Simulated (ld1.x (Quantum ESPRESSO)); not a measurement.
**Before and after: PAW potential for Po**

| Property | Result |
| --- | --- |
| Element | Po |
| Generator | ld1.x (Quantum ESPRESSO) 7.5 |
| Type | PAW |
| Functional | Wu–Cohen |
| Relativity | scalar-relativistic |
| Frozen core | [Xe] 4f14 |
| Valence charge | 16 |
| Reference configuration | 5d10 6s2 6p4 |
| Partial waves | 6s (bound): rcut 1.85, rcutus 2.05 bohr; 6s channel at 4.1 Ry: rcut 1.85, rcutus 2.05 bohr; 6p (bound): rcut 2.25, rcutus 2.55 bohr; 6p channel at 0.25 Ry: rcut 2.25, rcutus 2.55 bohr; 5d (bound): rcut 1.90, rcutus 2.05 bohr; 5d channel at -1.75 Ry: rcut 1.90, rcutus 2.05 bohr |
| Local potential | all-electron potential smoothed inside 1.55 bohr (lloc = -2) |
| Core correction | Bessel-smoothed model core inside 1.25 bohr |
| Augmentation charge | BESSEL, radius 1.85 bohr |

All-electron outer shells of the reference configuration (Wu–Cohen, scalar-relativistic, ld1.x):

```
shell  level (eV)  outermost node (bohr)  outermost maximum (bohr)
   5s     -171.91                   0.43                      0.76
   5p     -106.13                   0.47                      0.83
   5d      -33.17                   0.50                      0.99
   6s      -16.97                   0.96                      1.79
   6p       -5.65                   1.11                      2.30
```

Change: local potential all-electron potential smoothed inside 1.22 bohr (lloc = -2).

Cutoffs: the cutoffs (Ry, on a coarse ladder) from which the occupation-weighted sum of valence levels, in a spherical-Bessel basis at the reference potential, stays within 10 and 1 mRy of its value at 400 Ry; they do not see the model core or the augmentation charge, which bear on the density cutoff. Errors are all-electron minus pseudo energies relative to the spin-unpolarised reference configuration.

What does the change do?

A bound ghost appears in p, s, which as a rule spoils a file; the number of tests with a reliable result goes from 7 to 2 (the test run of the changed file stopped, so its transferability is not established); the range in which the p phases agree widens (upper end 3.2 → 4.4); the range in which the d phases agree narrows (upper end 4.7 → -0.1). A state that the projectors do not describe sees the local part alone, so a deeper or shallower local part can create or remove a ghost.

| quantity | base | changed |
| --- | --- | --- |
| cutoffs, loose and tight | 30 Ry, 45 Ry | not determined |
| bound ghosts | none | s, p (d not tested, overlap not positive) |
| tests with a reliable result | 7 of 7 | 2 of 7 (the test run stopped) |
| error for 5d10 6s2 6p3, meV [ΔE 9.25 eV] | -4.2 | -1.2 |
| error for 5d10 6s2 6p2, meV [ΔE 26.32 eV] | -12 | +30 |
| s: phases at 2.75 bohr within 0.05 rad from the reference energy up to (Ry; the scan ends near 5) | to the end of the scan | to the end of the scan |
| p: phases at 2.75 bohr within 0.05 rad from the reference energy up to (Ry; the scan ends near 5) | 3.2 | 4.4 |
| d: phases at 2.75 bohr within 0.05 rad from the reference energy up to (Ry; the scan ends near 5) | 4.7 | -0.1 |
| lowest overlap eigenvalue by channel | s 0.60, p 0.47, d 0.23 | s 0.39, p 0.35, d -0.81 |

Changed file: the overlap operator is not positive definite in a basis up to 400 Ry (lowest eigenvalue d -0.81), so the file is unfit for use: the generalised eigenproblem breaks down once the basis is large enough, and its test numbers describe a broken file. A true bound ghost makes a file unfit for plane-wave use even where its test errors are small: the radial tests pick states by their node count and pass the ghost by.

The phases are scanned on a grid, which can step over a narrow ghost, so a range of agreement may be shorter than given.

Of two timed runs behind this, the shorter took 1.4 s of wall time and the longer 1.9 s, on one thread (processor not recorded).
